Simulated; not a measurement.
# Nudged elastic band run: BClFH3O

The input (input.yaml):

```yaml
crystal:
  periodic: [false, false, false]
  atoms:
    - { symbol: B, position_ang: [0.06789, -0.554713, -0.125801] }
    - { symbol: F, position_ang: [0.055557, -0.795036, 1.183377] }
    - { symbol: Cl, position_ang: [1.61593, -0.430565, -0.954922] }
    - { symbol: O, position_ang: [-1.073901, -0.414246, -0.818542] }
    - { symbol: H, position_ang: [-1.864046, -0.508506, -0.268428] }
    - { symbol: H, position_ang: [0.253379, 2.381658, 0.847342] }
    - { symbol: H, position_ang: [0.172291, 1.93831, 1.459675] }
basis:
  gaussian: { orbitals: def2-SVP }
hamiltonian:
  xc: b3lyp
  dispersion: d4
neb:
  order_check: false
  images: 7
  f_tol: 0.05
  max_iterations: 60
  final_atoms:
    - { symbol: B, position_ang: [-0.0149018, 0.44296278, -0.42797085] }
    - { symbol: F, position_ang: [0.24445412, 0.05444242, 2.24064614] }
    - { symbol: Cl, position_ang: [1.32482492, -0.52061409, -1.07049644] }
    - { symbol: O, position_ang: [-1.28863805, 0.03578672, -0.49672717] }
    - { symbol: H, position_ang: [-1.40114289, -0.85069627, -0.86886761] }
    - { symbol: H, position_ang: [0.21235476, 1.53515354, 0.02642764] }
    - { symbol: H, position_ang: [0.15014895, 0.9198669, 1.9196893] }
  initial_path:
    images:
      - { positions_ang: [[0.06789, -0.554713, -0.125801], [0.055557, -0.795036, 1.183377], [1.61593, -0.430565, -0.954922], [-1.073901, -0.414246, -0.818542], [-1.864046, -0.508506, -0.268428], [0.253379, 2.381658, 0.847342], [0.172291, 1.93831, 1.459675]] }
      - { positions_ang: [[0.05012459, -0.41785748, -0.09250804], [0.03917936, -0.58580761, 1.30669102], [1.61473741, -0.33837863, -0.94491032], [-1.11073137, -0.31255152, -0.78962757], [-1.83455164, -0.59111747, -0.31930423], [0.27405106, 2.13079149, 0.74499326], [0.19429059, 1.73182321, 1.41736687]] }
      - { positions_ang: [[0.03235919, -0.28100196, -0.05921508], [0.02280172, -0.37657921, 1.43000505], [1.61354481, -0.24619226, -0.93489863], [-1.14756174, -0.21085704, -0.76071313], [-1.80505728, -0.67372893, -0.37018047], [0.29472312, 1.87992499, 0.64264452], [0.21629018, 1.52533643, 1.37505875]] }
      - { positions_ang: [[0.01459378, -0.14414644, -0.02592212], [0.00642407, -0.16735082, 1.55331907], [1.61235222, -0.1540059, -0.92488695], [-1.18439211, -0.10916256, -0.7317987], [-1.77556293, -0.7563404, -0.4210567], [0.31539518, 1.62905848, 0.54029578], [0.23828978, 1.31884964, 1.33275062]] }
      - { positions_ang: [[-0.00317163, -0.00729092, 0.00737084], [-0.00995357, 0.04187757, 1.67663309], [1.61115962, -0.06181953, -0.91487527], [-1.22122247, -0.00746808, -0.70288427], [-1.74606857, -0.83895187, -0.47193294], [0.33606724, 1.37819197, 0.43794704], [0.26028937, 1.11236285, 1.2904425]] }
      - { positions_ang: [[-0.00610417, 0.1052725, -0.10146458], [0.05364835, 0.04501878, 1.81763635], [1.53957595, -0.17651817, -0.95378056], [-1.23807637, 0.00334562, -0.65134499], [-1.65983715, -0.84188797, -0.57116661], [0.30513912, 1.41743236, 0.33506719], [0.23275426, 1.06423887, 1.4477542]] }
      - { positions_ang: [[-0.00903672, 0.21783593, -0.2103], [0.11725027, 0.04816, 1.95863962], [1.46799227, -0.29121681, -0.99268585], [-1.25493026, 0.01415932, -0.59980572], [-1.57360573, -0.84482407, -0.67040027], [0.274211, 1.45667275, 0.23218734], [0.20521916, 1.01611488, 1.6050659]] }
      - { positions_ang: [[-0.01196926, 0.33039936, -0.31913543], [0.1808522, 0.05130121, 2.09964288], [1.39640859, -0.40591545, -1.03159115], [-1.27178416, 0.02497302, -0.54826644], [-1.48737431, -0.84776017, -0.76963394], [0.24328288, 1.49591314, 0.12930749], [0.17768405, 0.96799089, 1.7623776]] }
      - { positions_ang: [[-0.0149018, 0.44296278, -0.42797085], [0.24445412, 0.05444242, 2.24064614], [1.32482492, -0.52061409, -1.07049644], [-1.28863805, 0.03578672, -0.49672717], [-1.40114289, -0.85069627, -0.86886761], [0.21235476, 1.53515354, 0.02642764], [0.15014895, 0.9198669, 1.9196893]] }
```

Launched with:

```bash
$ dft run input.yaml --threads 2 --pin off --max-ram 3072MiB --backend cpu --events-out ev --progress --plain --runs-dir out
```

Output, in part (warnings, iteration lines, the closing report on the highest movable image, with atoms numbered from 0):

```
NEB end point (image 0): max|allowed force component| = 1.217e-2 eV/Å (the criterion of neb.relax_end_points is 1.000e-2)
NEB end point (image 8): max|allowed force component| = 1.782e-2 eV/Å (the criterion of neb.relax_end_points is 1.000e-2)
NEB iter   1: max|band force component| = 5.105e0 eV/Å  barrier→ = 3.7252 eV  barrier← = 2.4446 eV  Δτ_max = 0.2000 Å  (229 SCF iters)
NEB iter   2: max|band force component| = 1.945e0 eV/Å  barrier→ = 2.5185 eV  barrier← = 1.2379 eV  Δτ_max = 0.2000 Å  (223 SCF iters)
NEB iter   3: max|band force component| = 1.661e0 eV/Å  barrier→ = 2.3384 eV  barrier← = 1.0578 eV  Δτ_max = 0.1294 Å  (225 SCF iters)
NEB iter   4: max|band force component| = 1.159e0 eV/Å  barrier→ = 2.3083 eV  barrier← = 1.0277 eV  Δτ_max = 0.0691 Å  (199 SCF iters)
NEB iter   5: max|band force component| = 6.233e-1 eV/Å  barrier→ = 2.2250 eV  barrier← = 0.9444 eV  CI = image 5  Δτ_max = 0.1779 Å  (210 SCF iters)
NEB iter   6: max|band force component| = 6.200e-1 eV/Å  barrier→ = 2.4278 eV  barrier← = 1.1472 eV  CI = image 5  Δτ_max = 0.0482 Å  (214 SCF iters)
NEB iter   7: max|band force component| = 3.840e-1 eV/Å  barrier→ = 2.4091 eV  barrier← = 1.1285 eV  CI = image 5  Δτ_max = 0.0277 Å  (205 SCF iters)
NEB iter   8: max|band force component| = 1.729e-1 eV/Å  barrier→ = 2.4042 eV  barrier← = 1.1235 eV  CI = image 5  Δτ_max = 0.0470 Å  (196 SCF iters)
NEB iter   9: max|band force component| = 2.094e-1 eV/Å  barrier→ = 2.3956 eV  barrier← = 1.1149 eV  CI = image 5  Δτ_max = 0.0235 Å  (185 SCF iters)
NEB iter  10: max|band force component| = 2.074e-1 eV/Å  barrier→ = 2.3895 eV  barrier← = 1.1089 eV  CI = image 5  Δτ_max = 0.0236 Å  (204 SCF iters)
NEB iter  11: max|band force component| = 2.036e-1 eV/Å  barrier→ = 2.3829 eV  barrier← = 1.1022 eV  CI = image 5  Δτ_max = 0.0235 Å  (209 SCF iters)
NEB iter  12: max|band force component| = 2.003e-1 eV/Å  barrier→ = 2.3755 eV  barrier← = 1.0949 eV  CI = image 5  Δτ_max = 0.0235 Å  (197 SCF iters)
NEB iter  13: max|band force component| = 1.940e-1 eV/Å  barrier→ = 2.3677 eV  barrier← = 1.0871 eV  CI = image 5  Δτ_max = 0.0470 Å  (194 SCF iters)
NEB iter  14: max|band force component| = 1.761e-1 eV/Å  barrier→ = 2.3514 eV  barrier← = 1.0708 eV  CI = image 5  Δτ_max = 0.0470 Å  (202 SCF iters)
NEB iter  15: max|band force component| = 1.627e-1 eV/Å  barrier→ = 2.3347 eV  barrier← = 1.0540 eV  CI = image 5  Δτ_max = 0.0470 Å  (200 SCF iters)
NEB iter  16: max|band force component| = 1.768e-1 eV/Å  barrier→ = 2.3179 eV  barrier← = 1.0372 eV  CI = image 5  Δτ_max = 0.0469 Å  (201 SCF iters)
NEB iter  17: max|band force component| = 2.101e-1 eV/Å  barrier→ = 2.3015 eV  barrier← = 1.0209 eV  CI = image 5  Δτ_max = 0.0237 Å  (202 SCF iters)
NEB iter  18: max|band force component| = 2.424e-1 eV/Å  barrier→ = 2.2936 eV  barrier← = 1.0130 eV  CI = image 5  Δτ_max = 0.0118 Å  (203 SCF iters)
NEB iter  19: max|band force component| = 1.784e-1 eV/Å  barrier→ = 2.2897 eV  barrier← = 1.0091 eV  CI = image 5  Δτ_max = 0.0235 Å  (199 SCF iters)
NEB iter  20: max|band force component| = 1.904e-1 eV/Å  barrier→ = 2.2822 eV  barrier← = 1.0015 eV  CI = image 5  Δτ_max = 0.0235 Å  (202 SCF iters)
NEB iter  21: max|band force component| = 2.037e-1 eV/Å  barrier→ = 2.2749 eV  barrier← = 0.9943 eV  CI = image 5  Δτ_max = 0.0469 Å  (203 SCF iters)
NEB iter  22: max|band force component| = 2.277e-1 eV/Å  barrier→ = 2.2615 eV  barrier← = 0.9809 eV  CI = image 5  Δτ_max = 0.0931 Å  (201 SCF iters)
NEB iter  23: max|band force component| = 2.713e-1 eV/Å  barrier→ = 2.2405 eV  barrier← = 0.9599 eV  CI = image 5  Δτ_max = 0.1812 Å  (207 SCF iters)
NEB iter  24: max|band force component| = 5.093e-1 eV/Å  barrier→ = 2.2297 eV  barrier← = 0.9491 eV  CI = image 5  Δτ_max = 0.0931 Å  (200 SCF iters)
NEB iter  25: max|band force component| = 7.539e-1 eV/Å  barrier→ = 2.2268 eV  barrier← = 0.9462 eV  CI = image 5  Δτ_max = 0.0462 Å  (206 SCF iters)
NEB iter  26: max|band force component| = 4.503e-1 eV/Å  barrier→ = 2.2262 eV  barrier← = 0.9456 eV  CI = image 5  Δτ_max = 0.0929 Å  (187 SCF iters)
NEB iter  27: max|band force component| = 5.736e-1 eV/Å  barrier→ = 2.2257 eV  barrier← = 0.9451 eV  CI = image 5  Δτ_max = 0.0906 Å  (200 SCF iters)
NEB iter  28: max|band force component| = 4.162e-1 eV/Å  barrier→ = 2.2257 eV  barrier← = 0.9451 eV  CI = image 5  Δτ_max = 0.0905 Å  (182 SCF iters)
NEB iter  29: max|band force component| = 4.279e-1 eV/Å  barrier→ = 2.2257 eV  barrier← = 0.9450 eV  CI = image 5  Δτ_max = 0.0957 Å  (181 SCF iters)
NEB iter  30: max|band force component| = 3.130e-1 eV/Å  barrier→ = 2.2257 eV  barrier← = 0.9450 eV  CI = image 5  Δτ_max = 0.0946 Å  (175 SCF iters)
NEB iter  31: max|band force component| = 2.640e-1 eV/Å  barrier→ = 2.2257 eV  barrier← = 0.9450 eV  CI = image 5  Δτ_max = 0.0948 Å  (169 SCF iters)
NEB iter  32: max|band force component| = 7.585e-1 eV/Å  barrier→ = 2.2257 eV  barrier← = 0.9450 eV  CI = image 5  Δτ_max = 0.0469 Å  (167 SCF iters)
NEB iter  33: max|band force component| = 2.447e-1 eV/Å  barrier→ = 2.2257 eV  barrier← = 0.9450 eV  CI = image 5  Δτ_max = 0.0944 Å  (168 SCF iters)
NEB iter  34: max|band force component| = 5.525e-1 eV/Å  barrier→ = 2.2257 eV  barrier← = 0.9450 eV  CI = image 5  Δτ_max = 0.0472 Å  (169 SCF iters)
NEB iter  35: max|band force component| = 1.417e-1 eV/Å  barrier→ = 2.2257 eV  barrier← = 0.9450 eV  CI = image 5  Δτ_max = 0.0924 Å  (168 SCF iters)
NEB iter  36: max|band force component| = 9.358e-2 eV/Å  barrier→ = 2.2257 eV  barrier← = 0.9450 eV  CI = image 5  Δτ_max = 0.0940 Å  (166 SCF iters)
NEB iter  37: max|band force component| = 1.207e-1 eV/Å  barrier→ = 2.2257 eV  barrier← = 0.9450 eV  CI = image 5  Δτ_max = 0.0467 Å  (165 SCF iters)
NEB iter  38: max|band force component| = 1.173e-1 eV/Å  barrier→ = 2.2257 eV  barrier← = 0.9450 eV  CI = image 5  Δτ_max = 0.0470 Å  (158 SCF iters)
NEB iter  39: max|band force component| = 5.643e-1 eV/Å  barrier→ = 2.2257 eV  barrier← = 0.9450 eV  CI = image 5  Δτ_max = 0.0235 Å  (166 SCF iters)
NEB iter  40: max|band force component| = 2.774e-1 eV/Å  barrier→ = 2.2257 eV  barrier← = 0.9450 eV  CI = image 5  Δτ_max = 0.0235 Å  (155 SCF iters)
NEB iter  41: max|band force component| = 5.900e-2 eV/Å  barrier→ = 2.2257 eV  barrier← = 0.9450 eV  CI = image 5  Δτ_max = 0.0281 Å  (154 SCF iters)
NEB iter  42: max|band force component| = 4.268e-2 eV/Å  barrier→ = 2.2257 eV  barrier← = 0.9450 eV  CI = image 5  Δτ_max = 0.0000 Å  (323 SCF iters)
Total energy: -18005.66523363 eV, -661.6959926576 hartree
Atom 0 at    -0.020153     0.226963     0.071564 Å, force     0.000010    -0.000004    -0.000012 eV/Å
Atom 1 at     0.205654    -0.004578     1.684862 Å, force     0.000001    -0.000006     0.000008 eV/Å
Atom 2 at     1.376747    -0.439992    -0.827162 Å, force    -0.000007     0.000004     0.000005 eV/Å
Atom 3 at    -1.304832    -0.026218    -0.280762 Å, force     0.000009    -0.000002    -0.000003 eV/Å
Atom 4 at    -1.401686    -0.760588    -0.898655 Å, force    -0.000008     0.000001     0.000002 eV/Å
Atom 5 at     0.147781     1.541252     0.319591 Å, force    -0.000001     0.000003     0.000003 eV/Å
Atom 6 at     0.223589     1.080063     1.253263 Å, force    -0.000003     0.000004    -0.000004 eV/Å
Dipole moment:    -0.121016     0.093420    -0.110664 e Å
```

The forces met the threshold. The profile has 2 maxima (images 2, 5) with wells between them (image 3): this band takes more than one step, which may be the mechanism or a detour left from its start path. A structure lower than the first end lies on the path between it and the top, so the climb from that side starts below the end, which may itself be a saddle point or a shallow side well. Neighbouring images differ by up to 2.0 eV, so the band resolves the path poorly. A vibrational analysis at the climbing image gives one clearly imaginary mode, 1198i cm⁻¹: a first-order saddle point. The orbitals stay closed-shell, which can raise the energy where a bond breaks towards radicals; this wasn't checked here.

Final band (atoms are numbered from 1 in the order of the input):

| image | path coordinate (Å) | energy (kcal/mol) | B1–F2 (Å) | H6–H7 (Å) | B1–H6 (Å) |
| --- | --- | --- | --- | --- | --- |
| 0 | 0.00 | 0.0 | 1.33 | 0.76 | 3.10 |
| 1 | 1.00 | 1.6 | 1.33 | 0.76 | 3.09 |
| 2 | 1.99 | 1.6 | 1.32 | 0.76 | 3.10 |
| 3 | 2.99 | -0.5 | 1.32 | 0.76 | 3.16 |
| 4 | 3.99 | 6.0 | 1.33 | 0.76 | 2.19 |
| 5 | 4.99 | 51.3 | 1.65 | 1.04 | 1.35 |
| 6 | 5.39 | 38.9 | 2.00 | 1.37 | 1.24 |
| 7 | 5.79 | 30.9 | 2.41 | 1.66 | 1.21 |
| 8 | 6.19 | 29.5 | 2.71 | 1.99 | 1.20 |

Run time: 5.4 min on 2 threads of Arm Neoverse V2 (shared host), peak memory 0.16 GiB.
